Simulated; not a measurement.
`[CH3][In]([CH3])[OH]` → `OC[CH2][InH2]`  (isomerisation)

Calculated with an electronic-structure code (gas phase, PBE0-D4/def2-TZVP geometries, no zero-point term in ΔE). CCSD(T)/CBS is the MP2 limit (def2-TZVPP, def2-QZVPP) plus CCSD(T) − MP2 in def2-TZVPP, frozen cores. DFT in def2-TZVPP. def2 core potentials past Kr. For In outer-core shells are correlated without core-valence functions, which leaves a few kJ/mol of doubt a bond. One conformer a species, not always the lowest. Close contacts that the SMILES don't draw, and that count in the energies: In···O 2.48 Å in `OC[CH2][InH2]`.

```json
{"species": "`[CH3][In]([CH3])[OH]`", "r2SCANh energy (Eh)": "-345.82358"}
{"species": "`OC[CH2][InH2]`", "r2SCANh energy (Eh)": "-345.77093"}
```

Work out ΔE.

ΔE = (-345.77093) − (-345.82358) = 0.05265 Eh = +1.43 eV. CCSD(T)/CBS gives +1.53 eV.

Largest T1 diagnostic among the species: 0.014.

Leaving LDA and LC-ωPBE aside and taking each functional with its dispersion term where it has one, the values, not all of them listed here, spread over 0.28 eV, from B97M-V to B2PLYP. LDA lies −0.29 eV from PBE without D4. At CCSD(T), def2-SVP lies −0.43 eV from the extrapolated value and def2-TZVPP −0.07 eV.

Wall times of runs on species here (11 atoms): PBE0-D4/def2-TZVPP single point (2 runs), 2.1 to 2.7 s each; PBE0-D4/def2-TZVP vibrational analysis (2 runs), 97 s to 2.3 min each. They ran on 4 threads of Arm Neoverse V2 (where recorded). Some hosts were shared, and the program was a development build.
